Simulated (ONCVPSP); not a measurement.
## Logarithmic derivatives: samarium (Sm), ONCV

- Element: Sm
- Generator: ONCVPSP 4.0.1
- Type: optimised norm-conserving Vanderbilt (ONCV)
- Functional: PBE
- Relativity: scalar-relativistic
- Frozen core: [Kr] 4d10
- Valence charge: 16
- Reference configuration: 4f6 5s2 5p6 6s1 (charge +1)
- Partial waves: 5s+6s: rc 2.35 bohr, ncon 3, nbas 7, qcut 5.4 1/bohr, 2 projectors; 5p: rc 1.60 bohr, ncon 3, nbas 7, qcut 4.9 1/bohr, 2 projectors, debl 0.6 Ha; d scattering state at 0.28 Ha: rc 2.40 bohr, ncon 3, nbas 6, qcut 3.9 1/bohr, 1 projector; 4f: rc 1.10 bohr, ncon 3, nbas 8, qcut 13 1/bohr, 2 projectors, debl 0.8 Ha
- Local potential: polynomial inside 0.95 bohr (lpopt 5, dvloc0 3 Ha)
- Core correction: none

In the p channel the program set the typed energies aside and used -1.080, 0.250 Ha. In the d channel the program set the typed energies aside and used 0.050 Ha.

The phase is arctan(r·R′/R) of the radial function R(r), unwrapped; energies in Ha, scanned from -3 to 5 Ha. A pole is an energy at which the radial function vanishes at the test radius. The pseudo phase is shifted by a multiple of π to meet the all-electron one at the reference energy, and phase errors are pseudo minus all-electron; the curves can meet again beyond the range given. Levels narrower than the energy grid can be missing from the lists of poles.

| channel | radius (bohr) | reference energy (Ha) | poles, all-electron | poles, pseudo | unbroken range about the reference energy with phases within 0.05 rad | phase error 1 Ha above the reference energy (rad) |
| --- | --- | --- | --- | --- | --- | --- |
| s | 2.39 | -0.31 | -1.64, 2.88 | -1.64, 2.77 | below 3.9 | -0.002 |
| p | 1.63 | -1.08 | 1.48 | 1.47, 2.30 | below 2.2 | +0.000 |
| d | 2.43 | 0.05 | 0.61 | 0.60, 2.79 | below 1.4 | -0.014 |
| f | 1.12 | -0.31 | 1.25 | 1.25 | the whole range | -0.000 |

Note: ghosts flagged at negative energy: s at -168.8 eV; GHOST(+) flagged for p at 61.2 eV. A true bound ghost makes a file unfit for plane-wave use.

Phases in the f channel:

```json
{"E (Ha)": "-2.98", "all-electron": "0.906", "pseudo": "0.906"}
{"E (Ha)": "-2.76", "all-electron": "0.849", "pseudo": "0.849"}
{"E (Ha)": "-2.54", "all-electron": "0.778", "pseudo": "0.778"}
{"E (Ha)": "-2.32", "all-electron": "0.688", "pseudo": "0.688"}
{"E (Ha)": "-2.10", "all-electron": "0.574", "pseudo": "0.574"}
{"E (Ha)": "-1.88", "all-electron": "0.426", "pseudo": "0.426"}
{"E (Ha)": "-1.66", "all-electron": "0.237", "pseudo": "0.237"}
{"E (Ha)": "-1.44", "all-electron": "0.005", "pseudo": "0.004"}
{"E (Ha)": "-1.22", "all-electron": "-0.257", "pseudo": "-0.257"}
{"E (Ha)": "-1.00", "all-electron": "-0.518", "pseudo": "-0.518"}
{"E (Ha)": "-0.78", "all-electron": "-0.749", "pseudo": "-0.749"}
{"E (Ha)": "-0.56", "all-electron": "-0.937", "pseudo": "-0.937"}
{"E (Ha)": "-0.34", "all-electron": "-1.085", "pseudo": "-1.085"}
{"E (Ha)": "-0.12", "all-electron": "-1.200", "pseudo": "-1.200"}
{"E (Ha)": "0.10", "all-electron": "-1.291", "pseudo": "-1.291"}
{"E (Ha)": "0.32", "all-electron": "-1.365", "pseudo": "-1.365"}
{"E (Ha)": "0.54", "all-electron": "-1.427", "pseudo": "-1.427"}
{"E (Ha)": "0.76", "all-electron": "-1.478", "pseudo": "-1.478"}
{"E (Ha)": "0.98", "all-electron": "-1.523", "pseudo": "-1.523"}
{"E (Ha)": "1.20", "all-electron": "-1.563", "pseudo": "-1.563"}
{"E (Ha)": "1.42", "all-electron": "-1.599", "pseudo": "-1.599"}
{"E (Ha)": "1.64", "all-electron": "-1.632", "pseudo": "-1.632"}
{"E (Ha)": "1.86", "all-electron": "-1.664", "pseudo": "-1.663"}
{"E (Ha)": "2.08", "all-electron": "-1.694", "pseudo": "-1.694"}
{"E (Ha)": "2.30", "all-electron": "-1.723", "pseudo": "-1.723"}
{"E (Ha)": "2.52", "all-electron": "-1.752", "pseudo": "-1.752"}
{"E (Ha)": "2.74", "all-electron": "-1.781", "pseudo": "-1.781"}
{"E (Ha)": "2.96", "all-electron": "-1.812", "pseudo": "-1.811"}
{"E (Ha)": "3.18", "all-electron": "-1.843", "pseudo": "-1.843"}
{"E (Ha)": "3.40", "all-electron": "-1.877", "pseudo": "-1.876"}
{"E (Ha)": "3.62", "all-electron": "-1.913", "pseudo": "-1.912"}
{"E (Ha)": "3.84", "all-electron": "-1.953", "pseudo": "-1.951"}
{"E (Ha)": "4.06", "all-electron": "-1.997", "pseudo": "-1.994"}
{"E (Ha)": "4.28", "all-electron": "-2.046", "pseudo": "-2.043"}
{"E (Ha)": "4.50", "all-electron": "-2.103", "pseudo": "-2.099"}
{"E (Ha)": "4.72", "all-electron": "-2.169", "pseudo": "-2.163"}
{"E (Ha)": "4.94", "all-electron": "-2.247", "pseudo": "-2.239"}
```

Run time: the ONCVPSP run behind this took 7.7 s on one thread (processor not recorded).
